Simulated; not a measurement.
Reactions of AlFH2OS, SMILES `[OH][Al]([F])[SH]`.

Program: an electronic-structure code. Geometries: PBE0-D4/def2-TZVP. ΔE: electronic, gas phase. CCSD(T)/CBS adds triple-zeta CCSD(T) − MP2 to the extrapolated MP2 energy (def2 sets, frozen cores). This one scheme is used for every species. DFT in def2-TZVPP. Elements past krypton have def2 core potentials. For Br, Nb, Te, Zr outer-core shells are correlated without core-valence functions, which leaves a few kJ/mol of doubt a bond. Scalar relativity is left out up to krypton. One conformer a species, not always the lowest.

| reaction | CCSD(T)/CBS(def2) (eV) |
| --- | --- |
| `[OH][Al]([F])[SH]` + SiH₄ → `[F][Al]([SiH3])[SH]` + H₂O | ? |
| `[OH][Al]([F])[SH]` + HCl → `[OH][Al]([SH])[Cl]` + H–F | ? |
| `[OH][Al]([F])[SH]` + `[CH3][Nb](=[O])([OH])[OH]` → `[OH][Al]([OH])[SH]` + `[CH3][Nb](=[O])([OH])[F]` | ? |
| `[OH][Al]([F])[SH]` + HBr → `[OH][Al]([F])[Br]` + H₂S | -0.50 |
| `[OH][Al]([F])[SH]` + NH₃ → `[NH2][Al]([OH])[F]` + H₂S | 0.24 |
| `[OH][Al]([F])[SH]` + `[F][Zr]([Cl])([Cl])[Br]` → `[OH][Al]([F])[Br]` + `[F][Zr]([SH])([Cl])[Cl]` | 0.22 |
| `[OH][Al]([F])[SH]` + `N=CCO` → `N=[CH][Al]([F])[SH]` + `OCO` | 1.89 |
| `[OH][Al]([F])[SH]` + `N[SiH2][SiH3]` → `[NH2][Al]([OH])[SH]` + `F[SiH2][SiH3]` | 0.13 |
| `[OH][Al]([F])[SH]` + `FC(F)(F)C1=CC(C(F)(F)F)=[O+][Al-]([F])([Cl])[O]1` → `[OH][Al-]1([F])[O]C(C(F)(F)F)=CC(C(F)(F)F)=[O+]1` + `[F][Al]([SH])[Cl]` | -0.05 |
| `[OH][Al]([F])[SH]` + H₂Te → `[OH][Al]([F])[TeH]` + H₂S | -0.07 |

(1) Fill in the missing values. (Best estimate.)

Largest T1 diagnostic: 0.022, for `[CH3][Nb](=[O])([OH])[OH]`.

Results:

(1) The calculation gave: `[OH][Al]([F])[SH]` + SiH₄ → `[F][Al]([SiH3])[SH]` + H₂O: +1.27 eV; `[OH][Al]([F])[SH]` + HCl → `[OH][Al]([SH])[Cl]` + H–F: +0.17 eV; `[OH][Al]([F])[SH]` + `[CH3][Nb](=[O])([OH])[OH]` → `[OH][Al]([OH])[SH]` + `[CH3][Nb](=[O])([OH])[F]`: +0.17 eV.

Wall-clock times of runs on species here (2 to 18 atoms): PBE0-D4/def2-TZVPP single point (28 runs), 0.15 to 7.5 s each on 2 to 11 threads, plus one NVIDIA H100 GPU for 2 of the runs; PBE0-D4/def2-TZVP vibrational analysis (23 runs), 0.8 s to 3.1 min each on 2 to 4 threads. They ran on various AMD EPYC, Arm Neoverse and Intel Xeon processors (where recorded). Some hosts were shared, and the program was a development build.
